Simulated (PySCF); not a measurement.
## Vertical excitation energies

W(NCH)(CO)5, C6HNO5W (singlet state).
Bonds: W1–N2, W1–C5, W1–C7, W1–C9, W1–C11, W1–C13, N2–C3, C5–O6, C7–O8, C9–O10, C11–O12, C13–O14. Hydrogens: H4 on C3.

The calculation used TDDFT CAM-B3LYP/def2-SVPD, vertical, gas phase, core orbitals frozen in the response, def2 core potentials past Kr in PySCF. Isolated species at its PBE0-D3(BJ)/def2-SVP geometry, gas phase. Spin–orbit coupling is left out.

```tsv
state	E (eV)	ν̃ (cm⁻¹)	f	|μ| (D)	main configurations (H = HOMO, L = LUMO)
S1	3.28	26460	0.012	0.97	H-1/H→L (≥80%), H-2→L+1/L+2 (≥12%)
S2	3.28	26470	0.012	0.97	H-1/H→L (≥80%), H-2→L+1/L+2 (≥12%)
S3	3.28	26480	0.0005	0.21	H-2→L (80%)
S4	3.41	27500	0.0000	0.00	H-1/H→L+1/L+2 (≥78%)
S5	3.54	28520	0.0000	0.00	H-1/H→L+1/L+2 (≥70%), H-2→L (15%)
S6	3.64	29370	0.0000	0.01	H-1/H→L+1/L+2 (≥95%)
S7	3.83	30890	0.019	1.13	H-1/H→L+1/L+2 (≥49%), H-1/H→L+4 (≥12%)
S8	4.05	32670	0.0070	0.68	H-1/H→L+5 (≥57%), H-2→L+1/L+2 (≥29%)
S9	4.05	32690	0.0070	0.68	H-1/H→L+5 (≥57%), H-2→L+1/L+2 (≥29%)
```

Triplets (Tamm–Dancoff): T1 2.86 eV, H-1/H→L (≥93%); T2 2.86 eV, H-1/H→L (≥93%); T3 3.15 eV, H-2→L (80%), H-1/H→L+1/L+2 (≥16%).

The lowest singlet level (S1/S2) comes at 378 nm (317 kJ/mol) in the ultraviolet; it is weak. The lowest level is also the most intense of those listed (f = 0.023 summed). S1/S2/S3 and S8/S9 lie within about 0.01 eV of each other in each set; the point group C4v has degenerate representations, and within a degenerate level the listed configurations can mix freely. For S1 the Löwdin share of tungsten is 48% in HOMO and at most 12% in LUMO. Orbital energies (eV): HOMO-3 -12.84, HOMO-2 -7.70, HOMO-1 -7.36, HOMO -7.36, LUMO -0.85, LUMO+1 -0.46, LUMO+2 -0.45. Weighted by f, the mean energy of these states is 3.65 eV. No computed singlet lies in the visible range (380 to 750 nm); the lowest, at 378 nm, stands 0.02 eV above its violet end (3.26 eV); a Tamm–Dancoff triplet lies at 433 nm, without intensity as long as spin–orbit coupling is left out. The vertical ionisation energy (ΔSCF) is 7.74 eV, 3.69 eV above S9. Orbitals of the list HOMO-3 to LUMO+2 that lie within 0.01 eV of each other are written together with a slash and their weights summed (≥ marks a lower bound); for degenerate orbitals outside that list single weights are arbitrary. Only the lowest 10 singlets were computed, as vertical energies without vibronic structure. The highest level found (4.11 eV, f 0.0000 so far) is left out, since the window may have cut off a degenerate partner.

Hardware: AMD EPYC 9R45, one thread, shared host. Cost: 5.3 min (grids of density and orbitals included), 1.9 GiB resident at most.
